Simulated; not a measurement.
Values are calculated unless marked as measured or tabulated.
Species: the rubidium ion Rb3+. Configuration: [Ar] 3d10 4s2 4p4. Code: a radial shooting solver on a logarithmic mesh with Libxc functionals. Model: scalar-relativistic Kohn-Sham, LDA (Slater exchange, Perdew-Wang correlation), spin-unpolarised, spherical densities, finite nucleus; Fermi nuclear charge, rms radius 4.2036 fm.

Normalised radial functions P(r) = r R(r), r in bohr:

| r | 2p | 4s | 4d |
|---|---|---|---|
| 0.00207 | 0.0074 | 0.0470 | 0.0000 |
| 0.003163 | 0.0159 | 0.0678 | 0.0000 |
| 0.004834 | 0.0345 | 0.0954 | 0.0000 |
| 0.007386 | 0.0741 | 0.1295 | 0.0001 |
| 0.01129 | 0.1565 | 0.1652 | 0.0003 |
| 0.01725 | 0.3204 | 0.1896 | 0.0011 |
| 0.02635 | 0.6232 | 0.1769 | 0.0035 |
| 0.04027 | 1.1184 | 0.0917 | 0.0105 |
| 0.06154 | 1.7774 | -0.0826 | 0.0293 |
| 0.09403 | 2.3576 | -0.2770 | 0.0731 |
| 0.1448 | 2.3906 | -0.2861 | 0.1576 |
| 0.2213 | 1.6373 | 0.0615 | 0.2667 |
| 0.3382 | 0.6381 | 0.4781 | 0.3213 |
| 0.5168 | 0.1103 | 0.2982 | 0.1990 |
| 0.7897 | 0.0059 | -0.4959 | -0.1357 |
| 1.207 | 0.0001 | -0.9763 | -0.5380 |
| 1.844 | 0.0000 | -0.6525 | -0.7268 |
| 2.818 | 0.0000 | -0.1707 | -0.5316 |
| 4.305 | 0.0000 | -0.0131 | -0.1842 |
| 6.579 | 0.0000 | -0.0002 | -0.0223 |
| 10.05 | 0.0000 | 0.0000 | -0.0006 |

2p: eigenvalue -1815.6 eV, 0 radial nodes, <r> = 0.155 bohr, 90 % of the charge inside 0.253 bohr. 4s: eigenvalue -64.229 eV, 3 radial nodes at r = 0.0515, 0.209, 0.617 bohr, <r> = 1.39 bohr, 90 % of the charge inside 2.03 bohr. 4d (empty): eigenvalue -23.561 eV, 1 radial node at r = 0.681 bohr, <r> = 2.18 bohr, 90 % of the charge inside 3.31 bohr.

Cost: the run behind this took 0.09 s of wall time on one thread (processor not recorded).
